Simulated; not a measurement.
Reactions of CH₄BNSSi, SMILES `B[SiH2]SC#N`.

Computed with an electronic-structure code on PBE0-D4/def2-TZVP structures; ΔE is electronic, products minus reactants. CBS: MP2 limit from def2 TZ/QZ plus the TZ coupled-cluster correction, frozen cores. This one scheme is used for every species. def2 core potentials past Kr. For Ga, I outer-core shells are correlated without core-valence functions, which leaves a few kJ/mol of doubt a bond. Scalar relativity is left out up to krypton. Each species was taken in one conformer, which may not be the lowest. Close contacts that the SMILES don't draw, and that count in the energies: S···B 2.08 Å in `B[SiH2]SC#N`.

```
                                                          reaction  MP2/CBS(def2) (kcal/mol)
                 `B[SiH2]SC#N` + `CBNC` → `BN(C)BC` + `N#CS[SiH3]`                     -27.5
             `B[SiH2]SC#N` + `C[SiH3]` → `B[SiH2]C` + `N#CS[SiH3]`                       5.5
`B[SiH2]SC#N` + `[SiH3][GaH2]` → `[BH2][GaH][SiH3]` + `N#CS[SiH3]`                      -0.1
        `B[SiH2]SC#N` + `[OH][GaH2]` → `B[O][GaH2]` + `N#CS[SiH3]`                     -33.7
                     `B[SiH2]SC#N` + `OBF` → `BOBF` + `N#CS[SiH3]`                     -29.5
                   `B[SiH2]SC#N` + `CCCI` → `BCCI` + `C[SiH2]SC#N`                     -15.0
               `B[SiH2]SC#N` + `OB1CO1` → `BOB1CO1` + `N#CS[SiH3]`                     -30.2
```

(1) Give the CCSD(T)/CBS values in the same order. (An estimate is asked.)

Largest T1 diagnostic: 0.016, for `B[O][GaH2]`.

Results:

(1) The program gave: -27.7, 3.2, -1.9, -34.7, -30.3, -15.3, -31.2 kcal/mol.

Wall times of runs on species here (5 to 14 atoms): PBE0-D4/def2-TZVP relaxation (17 runs), 2.9 s to 3.1 min each; PBE0-D4/def2-TZVP vibrational analysis (13 runs), 18 s to 3.3 min each. They ran on 2 to 4 threads of various Arm Neoverse and Intel Xeon processors (where recorded). Some hosts were shared with other jobs. The program was a development build.
